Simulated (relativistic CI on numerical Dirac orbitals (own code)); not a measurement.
**Rf10+: q coefficients and field-shift factors**

Calculated at this level of theory: Dirac-Coulomb-Breit CI, separate exchange-only KLI orbitals for each configuration, derivatives by finite differences, unscaled Slater integrals, QED left out (own radial code, finite nucleus).

Configuration list (outside the closed core [Xe] 4f14 5d10 6p6): 5f⁸6s², 5f¹⁰, 5f⁹6s. Levels of other configurations are missing.

With x = (α/α₀)² − 1 an excitation energy changes as ω = ω₀ + qx; K = 2q/ω₀ is the relative enhancement. Terms are leading LS components, so labels can repeat. The field-shift factor is F = δν/δ⟨r²⟩ for the transition from the lowest level.

Lowest level 5f⁸6s² ⁷F6.

```csv
Level,ω₀ (cm⁻¹),q (cm⁻¹),K,F (GHz/fm²)
5f⁸6s² ⁵D4,7173.4,-4503,-1.26,-0.277
5f⁸6s² ⁷F5,14481.5,18490,2.55,8.19
5f⁸6s² ⁷F2,17201.5,2770,0.322,3.65
5f⁸6s² ⁷F3,19564.9,17960,1.84,8.87
5f⁸6s² ⁷F0,24088.0,15200,1.26,8.74
5f⁸6s² ⁷F1,24752.1,21560,1.74,10.9
5f⁸6s² ⁷F6,27213.3,928.8,0.0683,4.6
5f⁸6s² ⁷F4,34257.7,12180,0.711,9.28
5f⁸6s² ⁵L10,38181.4,9482,0.497,9.05
5f⁸6s² ⁵H7,39327.0,7417,0.377,8.55
5f⁸6s² ⁵D4,39904.0,24600,1.23,14.2
5f⁸6s² ⁵H5,42262.9,12430,0.588,10.6
5f⁸6s² ⁵L8,43840.6,9810,0.448,10
5f⁸6s² ⁷F2,44621.4,21750,0.975,14
5f⁸6s² ⁵G3,44908.1,13020,0.58,11.2
5f⁸6s² ⁵L9,45601.7,13190,0.579,11.3
5f⁸6s² ⁵L6,47530.6,14980,0.63,12.3
5f⁸6s² ⁵G2,49093.1,15000,0.611,12.5
5f⁸6s² ⁵G5,49371.7,7998,0.324,10.3
5f⁸6s² ³H6,52553.3,19890,0.757,14.6
5f⁸6s² ⁵I7,53297.8,11790,0.442,12.1
5f⁸6s² ¹S0,54235.4,20900,0.771,15.3
5f⁸6s² ⁵F4,55391.3,16610,0.6,14
```

At this charge energies of transitions that change n are usually good to better than 1 %, and those within a shell (Δn = 0) to a few per cent. Terms inside the open d or f shell come out 10 to 20 % too wide with unscaled integrals. Levels and lines within the n = 5 or 6 shells can be off by up to 10 % or somewhat more, and those that change n by about 2 %, since core polarisation is missing.
